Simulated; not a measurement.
Reaction (ligand exchange at a Ti–Cl bond): `C[N](C)[Ti]([Cl])([N](C)C)[N](C)C` + H–F → `C[N](C)[Ti]([F])([N](C)C)[N](C)C` + HCl

Isolated molecules relaxed with PBE0-D4/def2-TZVP; ΔE leaves out vibrations. CCSD(T)/CBS is the MP2 limit (def2-TZVPP, def2-QZVPP) plus CCSD(T) − MP2 in def2-TZVPP, frozen cores. This one scheme is used for every species. Functionals use def2-TZVPP. For Ti outer-core shells are correlated without core-valence functions, which leaves a few kJ/mol of doubt a bond. Scalar relativity is left out up to krypton. One conformer a species, not always the lowest.

`C[N](C)[Ti]([Cl])([N](C)C)[N](C)C`:

```xyz
29

C     2.729    0.896   -0.122
N     1.630    0.263    0.572
C     1.797    0.246    1.999
Ti    0.293   -0.462   -0.530
Cl    1.169   -1.839   -2.109
N    -0.916   -1.369    0.584
C    -2.291   -1.102    0.909
C    -0.418   -2.591    1.175
N    -0.632    0.976   -1.304
C    -1.625    0.616   -2.291
C    -0.486    2.397   -1.142
H     3.680    0.383    0.077
H     2.841    1.947    0.180
H     2.571    0.877   -1.206
H     0.947   -0.244    2.476
H     2.714   -0.286    2.291
H     1.871    1.266    2.403
H    -2.620   -0.176    0.438
H    -2.949   -1.917    0.574
H    -2.429   -0.999    1.995
H     0.626   -2.765    0.893
H    -0.995   -3.464    0.842
H    -0.465   -2.552    2.273
H    -2.621    0.991   -2.013
H    -1.375    1.021   -3.281
H    -1.697   -0.472   -2.394
H     0.276    2.618   -0.393
H    -1.429    2.859   -0.814
H    -0.197    2.883   -2.085
```

H–F:

Z-matrix (Å, degrees):
```
F
H 1 0.920
```

`C[N](C)[Ti]([F])([N](C)C)[N](C)C`:

```xyz
29

C     0.729   -1.490    2.077
N    -0.209   -1.425    0.990
C    -0.838   -2.692    0.702
Ti   -0.794    0.024   -0.060
F    -2.596    0.078   -0.195
N     0.034   -0.151   -1.741
C     1.063   -1.042   -2.203
C    -0.475    0.718   -2.775
N    -0.099    1.585    0.731
C     0.979    2.448    0.334
C    -0.787    2.038    1.916
H     1.160   -0.506    2.265
H     0.251   -1.842    3.003
H     1.552   -2.186    1.855
H    -1.381   -3.084    1.574
H    -1.561   -2.594   -0.115
H    -0.100   -3.449    0.399
H     0.707   -1.679   -3.026
H     1.398   -1.688   -1.390
H     1.935   -0.487   -2.579
H    -1.271    1.363   -2.388
H     0.313    1.372   -3.176
H    -0.895    0.147   -3.616
H     1.749    2.513    1.117
H     0.627    3.473    0.141
H     1.452    2.072   -0.574
H    -1.212    3.043    1.780
H    -1.615    1.367    2.170
H    -0.114    2.074    2.785
```

HCl:

Z-matrix (Å, degrees):
```
Cl
H 1 1.279
```

| level | ΔE (kcal/mol) |
| --- | --- |
| r2SCAN0-D4 | 0.6 |
| CAM-B3LYP | -3.8 |

(1) What does CCSD(T)/CBS give? (Estimate.)

Largest T1 diagnostic among the species: 0.022, so the coupled-cluster value is less sure than usual.

## Answers

(1) Computed: +3.2 kcal/mol. The listed levels differ from it by -2.6, -7.0 kcal/mol.

From BLYP to BHLYP (50 % exact exchange), in def2-TZVPP and without D4, ΔE moves by +2.1 kcal/mol. In def2-TZVPP, CCSD(T) changes the Hartree–Fock value by +4.5 kcal/mol (the triples alone add +1.9 kcal/mol) and MP2 changes it by +8.2 kcal/mol.

CCSD(T)/CBS has its own doubt, a few kJ/mol and more with outer-core shells, so smaller differences from it don't rank the levels.

Wall-clock times of runs on species here (2 to 29 atoms): CCSD(T)/def2-QZVPP single point (2 runs), 0.75 to 0.95 s each on 2 threads; PBE0-D4/def2-TZVP vibrational analysis (2 runs), 1.2 to 1.5 s each on 2 threads; PBE0-D4/def2-TZVPP single point (4 runs), 0.15 to 3.8 s each on 2 to 11 threads, plus one NVIDIA H100 GPU for 2 of the runs; PBE0-D4/def2-TZVP relaxation (4 runs), 0.65 to 22 s each on 2 to 11 threads, plus one NVIDIA H100 GPU for 2 of the runs; MP2/def2-QZVPP single point (2 runs), 10 s each on one NVIDIA H100 GPU, with 11 threads; CCSD(T)/def2-TZVPP single point (4 runs), 0.25 s to 2.4 min each on 2 to 11 threads, plus one NVIDIA H100 GPU for 2 of the runs. The processor was AMD EPYC 7R13 (where recorded). Some hosts were shared, and the program was a development build.
